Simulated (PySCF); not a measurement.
Level of theory: ωB97X-D3(BJ)/def2-TZVP // B3LYP-D3(BJ)/def2-TZVP in PySCF. Gas-phase values, no solvent. One relaxed conformer stands for a flexible species; it need not be the lowest. Delta-SCF ions had no search for a lower state. 

Reference species (SMILES): `CSSS` (C–S–S–S torsion 83°, S–S–S–H torsion -91°) (neutral, multiplicity 1).

```yaml
HOMO: -9.35 eV
vertical ionisation energy (Delta-SCF): 9.21 eV
```

Changed species: `C(SS)S`.

Question: What does the change do to the HOMO and vertical ionisation energy (Delta-SCF)?

Answer: the HOMO hardly moves; the vertical ionisation energy (Delta-SCF) rises by 0.09 eV, to 9.30 eV.
